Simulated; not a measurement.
Question: Coulomb parameter of the 3d shell of the chromium ion Cr2+ in the model configuration [Ar] 3d2.5 4s1.5, as a second difference U = [E(n + 0.25) + E(n - 0.25) - 2 E(n)] / (0.25)^2 with all orbitals relaxed. "Bare": the charge of the atom changes with n. "Screened": the 4s shell takes up the change at fixed total charge, which measures U(3d,3d) + U(4s,4s) - 2 U(3d,4s). All-electron calculation, Dirac Kohn-Sham, PBEsol, spin-unpolarised, spherical densities, finite nucleus; open shells are shared between the two j in proportion to 2j + 1; Fermi nuclear charge, rms radius 3.6452 fm. Program: a radial shooting solver on a logarithmic mesh with Libxc functionals. Estimate both.

Answer: U(bare) = 16.854 eV, U(screened by 4s) = 4.237 eV.

Time and hardware: 5 timed runs behind this needed 0.17 to 0.18 s of wall time each (median 0.17 s), on one thread (processor not recorded).
